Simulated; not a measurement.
Ra11+, configuration [Kr] 4d10 4f14 5s2 5p5 5d10 (not the ground configuration). All-electron calculation, Dirac Kohn-Sham, XLYP, spin-unpolarised, spherical densities, point nucleus; open shells are shared between the two j in proportion to 2j + 1. Program: a radial shooting solver on a logarithmic mesh with Libxc functionals.

Radial electron density D(r) = 4 pi r^2 rho(r):

r (bohr),D(r) (e/bohr)
0.0007593,12.58
0.001013,18.69
0.001351,27.36
0.001787,38.88
0.002384,54.38
0.003179,73.43
0.00424,94.68
0.005656,115.0
0.007543,129.4
0.009981,133.3
0.01331,126.6
0.01775,117.9
0.02368,122.5
0.03158,146.1
0.04212,167.5
0.05574,158.6
0.07434,136.2
0.09915,147.0
0.1322,160.1
0.1764,119.8
0.2352,97.16
0.3138,113.4
0.4151,83.73
0.5537,41.75
0.7385,31.65
0.985,20.84
1.314,6.695
1.752,0.8878
2.318,0.04335
3.092,0.0004052

D(r) has 4 maxima, at r = 0.00951, 0.0449, 0.125, 0.314 bohr, and minima at 0.0192, 0.0793, 0.224 bohr, inside which lie 2.05, 10.94, 30.17 electrons.

Time and hardware: the calculation behind this took 0.21 s of wall time on one thread (processor not recorded).
